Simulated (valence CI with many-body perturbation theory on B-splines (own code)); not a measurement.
## At4+: calculated level list

Method: configuration interaction combined with many-body perturbation theory (CI+MBPT): three valence electrons over a frozen Dirac-Fock core [Xe] 4f14 5d10, radial functions for each j: 11 s, 11 p, 9 d, 7 f, 5 g, 2 h, 1 i, with the one-electron correlation potential Σ1 (screened to all orders), the two-electron term Σ2, the three-electron term Σ3, Breit, model QED; selected single and double excitations, second order for the rest, scaled by the run's own slope (own B-spline code, finite nucleus).

No measured levels were compared; by estimate levels hold to about 250 cm⁻¹ or 0.2 % of their energy and the worst to 1 %, as in measured heavy ions of charge 2 to 7; those with d or f electrons hold less well. Core correlation moves these levels by up to 12000 cm⁻¹, and in measured spectra 5 to 20 % of such shifts remained as error; rates that hang on mixing are uncertain with them. The list stops below the first excitations out of the core.

Levels 1 to 18 of 18, with energies above the lowest level, 6s2 6p 2P°_1/2. "Leading %" is the weight of the configuration and term that name the level; weights of strongly mixed levels are sums over their largest components and can fall short. In the jj column 3d3/2^4 stands for four electrons in 3d with j = 3/2.

| No. | Configuration | Term | J | E (eV) | Leading % | g | Leading jj |
| --- | --- | --- | --- | --- | --- | --- | --- |
| 1 | 6s2 6p | 2P° | 1/2 | 0.000 | 99 | 0.665 | 6s^2 6p1/2 (99 %) |
| 2 | 6s2 6p | 2P° | 3/2 | 4.494 | 98 | 1.334 | 6s^2 6p3/2 (98 %) |
| 3 | 6s 6p2 | 4P | 1/2 | 11.628 | 79 | 2.469 | 6s 6p1/2^2 (85 %) |
| 4 | 6s 6p2 | 4P | 3/2 | 14.629 | 95 | 1.694 | 6s 6p1/2 6p3/2 (97 %) |
| 5 | 6s 6p2 | 4P | 5/2 | 15.754 | 57 | 1.431 | 6s 6p1/2 6p3/2 (89 %) |
| 6 | 6s 6p2 | 2D | 3/2 | 17.281 | 70 | 0.896 | 6s 6p1/2 6p3/2 (80 %) |
| 7 | 6s 6p2 | 2P | 1/2 | 18.383 | 73 | 1.103 | 6s 6p1/2 6p3/2 (82 %) |
| 8 | 6s 6p2 | 4P | 5/2 | 19.607 | 34 | 1.340 | 6s 6p3/2^2 (64 %) |
| 9 | 6s2 6d | 2D | 3/2 | 20.641 | 81 | 0.857 | 6s^2 6d3/2 (81 %) |
| 10 | 6s2 7s | 2S | 1/2 | 21.636 | 93 | 1.998 | 6s^2 7s (93 %) |
| 11 | 6s2 6d | 2D | 5/2 | 21.793 | 61 | 1.230 | 6s^2 6d5/2 (61 %) |
| 12 | 6s 6p2 | 2S | 1/2 | 23.223 | 66 | 1.769 | 6s 6p3/2^2 (88 %) |
| 13 | 6s 6p2 | 2P | 3/2 | 23.313 | 72 | 1.220 | 6s 6p3/2^2 (87 %) |
| 14 | 5f 6s2 | 2F° | 5/2 | 23.708 | 96 | 0.857 | 5f5/2 6s^2 (96 %) |
| 15 | 5f 6s2 | 2F° | 7/2 | 23.751 | 96 | 1.143 | 5f7/2 6s^2 (96 %) |
| 16 | 6s2 7p | 2P° | 1/2 | 25.997 | 97 | 0.666 | 6s^2 7p1/2 (97 %) |
| 17 | 6s2 7p | 2P° | 3/2 | 27.351 | 96 | 1.334 | 6s^2 7p3/2 (96 %) |
| 18 | 6p3 | 2P° | 3/2 | 29.644 | 26 | 1.189 | 6p1/2^2 6p3/2 (69 %) |

Names give the largest LS component (configuration and term), which can be under half, so a name can repeat, a term be missing and a line seem to break the LS rules; names also repeat where a configuration has a term twice.

The ionisation energy to 6s2 1S_0 of the next ion comes out as 50.707 eV (NIST: 50.39 eV (semi-empirical), further off than twice its uncertainty). All 18 levels together are meant to be complete up to 30.009 eV.

The calculation behind this took 2.3 min of wall time on one thread of Intel Xeon at 2.3 GHz. The host was shared, so the time is rough.
